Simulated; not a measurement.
All-electron atom: Md4+ in [Rn] 5f10.5 6f0.5 (fractional occupations, a model configuration). Method: scalar-relativistic Kohn-Sham, LDA (Slater exchange, Perdew-Zunger correlation), spin-polarised, spherical densities, finite nucleus; open shells are filled with parallel spins first (spin-orbit coupling, left out, can overturn this in heavy ions); Fermi nuclear charge, rms radius 5.89 fm (estimated from 0.836 A^(1/3) + 0.57 fm); computed with a radial shooting solver on a logarithmic mesh with Libxc functionals.

Local quantities along the radius. ELF = 1/(1 + alpha^2) is the electron localisation function; alpha = (tau - tau_W)/tau_unif compares the Pauli kinetic energy density with that of the uniform gas (summed over spins). tau is taken from the large components.

```
   r/bohr * ELF (the largest magnitude, 1, reaches the edge; | marks zero)
0.0005846 |                                                      *
 0.000686 |                                                      *
 0.000805 |                                                      *
0.0009447 |                                                      *
 0.001109 |                                                      *
 0.001301 |                                                      *
 0.001527 |                                                      *
 0.001792 |                                                      *
 0.002103 |                                                      *
 0.002467 |                                                      *
 0.002895 |                                                      *
 0.003398 |                                                      *
 0.003987 |                                                      *
 0.004679 |                                                     *
 0.005491 |                                                     *
 0.006444 |                                                    *
 0.007562 |                                                 *
 0.008874 |                                            *
  0.01041 |                                    *
  0.01222 |                           *
  0.01434 |                    *
  0.01683 |                 *
  0.01975 |                    *
  0.02318 |                           *
   0.0272 |                                   *
  0.03192 |                                       *
  0.03745 |                                        *
  0.04395 |                                    *
  0.05158 |                           *
  0.06053 |                   *
  0.07103 |                   *
  0.08403 |                           *
  0.09861 |                                    *
   0.1157 |                                     *
   0.1358 |                              *
   0.1594 |                   *
    0.187 |                  *
   0.2195 |                            *
   0.2575 |                                     *
   0.3022 |                                     *
   0.3546 |                            *
   0.4162 |                *
   0.4884 |                   *
   0.5731 |                               *
   0.6726 |                                  *
   0.7893 |                              *
   0.9262 |                         *
    1.087 |                        *
    1.276 |                           *
    1.497 |                             *
    1.757 |                          *
    2.061 |               *
    2.419 |   *
    2.839 |*
    3.331 *
    3.909 *
    4.588 *
    5.384 *
    6.318 *
    7.414 *
      8.7 *
```

On this mesh the ELF has minima near r = 0.017, 0.071, 0.19, 0.42, 1.1 bohr, which separate the shells, and maxima near 0.037 (0.74), 0.12 (0.69), 0.26 (0.69), 0.67 (0.64), 1.5 (0.55).

Self-consistent cycle (total energy in hartree, residual of the potential): 1: -35545.74471, 3e+01; 2: -35581.71535, 2e+01; 3: -35588.02765, 2e+00; 4: -35587.06550, 1e+00; 5: -35587.36514, 3e-01; 6: -35587.38132, 6e-02; 7: -35587.38281, 4e-03; 8: -35587.38286, 4e-03; 9: -35587.38289, 3e-04; 10: -35587.38289, 1e-04; 11: -35587.38289, 2e-05; 12: -35587.38289, 8e-06; 13: -35587.38289, 2e-07; 14: -35587.38289, 8e-08; 15: -35587.38289, 1e-08.

The calculation behind this took 0.47 s (wall time) on one thread (processor not recorded).
